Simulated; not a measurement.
Polarisabilities and homonuclear dispersion coefficients (atomic units). All-electron calculation, non-relativistic Kohn-Sham, exchange-only LDA, spin-polarised, spherical densities, point nucleus; open shells are filled with parallel spins first. Program: a radial shooting solver on a logarithmic mesh with Libxc functionals. Response by self-consistent Sternheimer equations with the Hartree and adiabatic exchange-only LDA kernel. For heavy and open-shell atoms this level of theory can miss by tens of per cent. "Uncoupled" leaves out the induced potential. Quadrupole and octupole values are given only where no p, d or f shell is open. The Sternheimer factor gamma scales a distant field gradient at the nucleus by 1 - gamma.

K: configuration [Ar] 4s1; alpha1 (bohr^3) 297.4; alpha1, uncoupled 361.8; alpha2 (bohr^5) 7491; alpha3 (bohr^7) 281100; C6 4021; C8 592300; Sternheimer gamma -4.18; recommended alpha1 289.7 +/- 0.3
Ca+: configuration [Ar] 4s1; alpha1 (bohr^3) 73.57; alpha1, uncoupled 93.82; alpha2 (bohr^5) 1376; alpha3 (bohr^7) 11050; C6 519.6; C8 36560; Sternheimer gamma 3.70
Sc2+: configuration [Ar] 3d1; alpha1 (bohr^3) 5.535; alpha1, uncoupled 7.133; C6 16.08
Ti3+: configuration [Ar] 3d1; alpha1 (bohr^3) 2.386; alpha1, uncoupled 3.407; C6 6.211
V4+: configuration [Ar] 3d1; alpha1 (bohr^3) 1.468; alpha1, uncoupled 2.173; C6 3.203
Cr5+: configuration [Ar] 3d1; alpha1 (bohr^3) 1.017; alpha1, uncoupled 1.529; C6 1.862
Mn6+: configuration [Ar] 3d1; alpha1 (bohr^3) 0.7477; alpha1, uncoupled 1.134; C6 1.163
Fe7+: configuration [Ar] 3d1; alpha1 (bohr^3) 0.5711; alpha1, uncoupled 0.8705; C6 0.7637
Co8+: configuration [Ar] 3d1; alpha1 (bohr^3) 0.4484; alpha1, uncoupled 0.6853; C6 0.5208

Recommended values: Schwerdtfeger and Nagle, table of static dipole polarisabilities (2023 update), measured or computed.

Cost: 9 timed runs behind this took 0.49 to 3.3 s of wall time each (median 0.5 s), on one thread (processor not recorded).
